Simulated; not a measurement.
Isomers of C2H5GeNO, relaxed with PBE0-D4/def2-TZVP; electronic energies, one conformer each and not always the lowest. Functionals use def2-TZVPP; CBS adds triple-zeta CCSD(T) − MP2 to the MP2 limit of def2-TZVPP and def2-QZVPP.

Outer-core shells of Ge are correlated without core-valence functions. Scalar relativity is left out up to krypton. Spin–orbit coupling is left out.

Problem. Order them by energy at frozen-core CCSD(T)/CBS, lowest first. (Estimate.)
A. `C[O][GeH2][C]#N`
B. `NC1=[CH][GeH2][O]1`
C. `[GeH3][CH]1N=CO1`
D. `NC#C[O][GeH3]`
E. `C=[N][GeH]1[CH2][O]1`

Solution. A (0.0 kcal/mol), B (9.2 kcal/mol), E (33.2 kcal/mol), C (41.4 kcal/mol), D (49.6 kcal/mol).

Problem. How do HF/CBS(def2), MP2/CBS(def2), PBE-D4, PBE0-D4 place them (kcal/mol, against `C[O][GeH2][C]#N`)? (An estimate is asked.)

Solution. Computed: 
```csv
isomer,HF/CBS(def2),MP2/CBS(def2),PBE-D4,PBE0-D4
`NC1=[CH][GeH2][O]1`,17.6,8.2,-0.4,-0.8
`NC#C[O][GeH3]`,51.7,49.5,40.3,41.5
`C=[N][GeH]1[CH2][O]1`,47.4,34.0,25.1,28.5
`[GeH3][CH]1N=CO1`,52.7,42.8,31.0,32.8
```

Wall-clock times of runs on species here (10 atoms): PBE-D4/def2-TZVPP single point (5 runs), 1.1 to 2.2 s each; CCSD(T)/def2-TZVPP single point (5 runs), 63 s to 2.8 min each. They ran on 4 threads of various AMD EPYC, Arm Neoverse and Intel Xeon processors (where recorded). Some hosts were shared, and the program was a development build.
